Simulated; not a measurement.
The numbers below are computed, except where a source is named.
Ionisation ladder of gold, from Au to Au21+. Each ion is in the ground configuration listed by NIST, and IE = E(next ion) - E(this ion). Level of theory: scalar-relativistic Kohn-Sham, r2SCAN, spin-polarised, spherical densities, finite nucleus; open shells are filled with parallel spins first (spin-orbit coupling, left out, can overturn this in heavy ions); meta-GGA in the generalised Kohn-Sham scheme; Fermi nuclear charge, rms radius 5.4371 fm (a radial shooting solver on a logarithmic mesh with Libxc functionals).

| species | configuration | E (hartree) | IE, Delta-SCF (eV) | IE, NIST (eV) | kind | error (eV) |
|---|---|---|---|---|---|---|
| Au | [Xe] 4f14 5d10 6s1 | -19009.8029 | 9.548 | 9.226 | exp. | +0.322 |
| Au+ | [Xe] 4f14 5d10 | -19009.4520 | 21.161 | 20.20 | exp. | +0.958 |
| Au2+ | [Xe] 4f14 5d9 | -19008.6744 | 33.370 | 30 | theory | +3.370 |
| Au3+ | [Xe] 4f14 5d8 | -19007.4480 | 46.594 | 45 | theory | +1.594 |
| Au4+ | [Xe] 4f14 5d7 | -19005.7357 | 60.608 | 60 | theory | +0.608 |
| Au5+ | [Xe] 4f14 5d6 | -19003.5084 | 75.126 | 74 | theory | +1.126 |
| Au6+ | [Xe] 4f14 5d5 | -19000.7476 | 97.047 | 94 | theory | +3.047 |
| Au7+ | [Xe] 4f14 5d4 | -18997.1812 | 113.76 | 112 | theory | +1.8 |
| Au8+ | [Xe] 4f14 5d3 | -18993.0005 | 131.00 | 130 | theory | +0.9 |
| Au9+ | [Xe] 4f14 5d2 | -18988.1865 | 148.66 | 149 | theory | -0.3 |
| Au10+ | [Xe] 4f14 5d1 | -18982.7233 | 166.58 | 168 | semi-emp. | -1.6 |
| Au11+ | [Xe] 4f14 | -18976.6015 | 253.83 | 248 | semi-emp. | +5.8 |
| Au12+ | [Kr] 4d10 4f14 5s2 5p5 | -18967.2733 | 275.05 | 275 | theory | +0.1 |
| Au13+ | [Kr] 4d10 4f14 5s2 5p4 | -18957.1652 | 296.13 | 299 | theory | -2.9 |
| Au14+ | [Kr] 4d10 4f14 5s2 5p3 | -18946.2827 | 325.94 | 324 | theory | +1.9 |
| Au15+ | [Kr] 4d10 4f14 5s2 5p2 | -18934.3045 | 348.36 | 365 | theory | -16.6 |
| Au16+ | [Kr] 4d10 4f14 5s2 5p1 | -18921.5024 | 370.49 | 392 | theory | -21.5 |
| Au17+ | [Kr] 4d10 4f14 5s2 | -18907.8872 | 463.08 | 433 | theory | +30.1 |
| Au18+ | [Kr] 4d10 4f13 5s2 | -18890.8694 | 504.92 | 487 | theory | +17.9 |
| Au19+ | [Kr] 4d10 4f12 5s2 | -18872.3139 | 515.87 | 520 | theory | -4.1 |
| Au20+ | [Kr] 4d10 4f12 5s1 | -18853.3560 | 546.43 | 550 | theory | -3.6 |
| Au21+ | [Kr] 4d10 4f12 | -18833.2752 | 613.53 | 600 | theory | +13.5 |

Reference values: NIST Atomic Spectra Database (exp. = measured, semi-emp. = semi-empirical, theory = theoretical value adopted there). Errors are taken from the NIST values before rounding. The ionisation energy per charge of the ion left behind rises most, in proportion, at Au11+ ([Xe] 4f14), from 15.144 to 21.153 eV. Against the entries that are not theoretical the mean signed error is +2.4 % and the largest +4.7 %. Open shells are spherical and high-spin; term and fine-structure splittings are not resolved. Spin-orbit splitting is averaged out at the scalar-relativistic level.

Timing: 23 timed runs behind this took 0.22 to 3.9 s of wall time each (median 0.24 s), on one thread (processor not recorded).
